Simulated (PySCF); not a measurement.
Isomers of CH8Si3. Isolated molecules, 0 K electronic values unless said otherwise. One relaxed conformer stands for each flexible species; it need not be the lowest. Strings in code marks are SMILES.

The numbers are results of PySCF with PBE0-D3(BJ)/def2-TZVP, not measurements. All candidates: neutral, multiplicity 1. Excitations are Tamm–Dancoff values on a coarser integration grid. The basis has no diffuse functions, so Rydberg states are missing or too high.

The brightest of the four lowest singlets (TDA) is 4.76 eV and the S1 excitation (TDA) is 4.76 eV. The T1 excitation (TDA) is 2.39 eV.

Task: Identify which member has these values.
(A) `C/[SiH]=[SiH]\[SiH3]`
(B) `C=[SiH][SiH2][SiH3]` (C–Si–Si–Si torsion 111°)
(C) `[SiH3]/C=[SiH]\[SiH3]`
(D) `C1[SiH2][SiH2][SiH2]1`

Result: C, `[SiH3]/C=[SiH]\[SiH3]`. The others give `C1[SiH2][SiH2][SiH2]1`: 5.65 eV, 5.03 eV, 4.34 eV; `C/[SiH]=[SiH]\[SiH3]`: 4.21 eV, 4.11 eV, 1.80 eV; `C=[SiH][SiH2][SiH3]` (C–Si–Si–Si torsion 111°): 5.00 eV, 5.00 eV, 2.35 eV
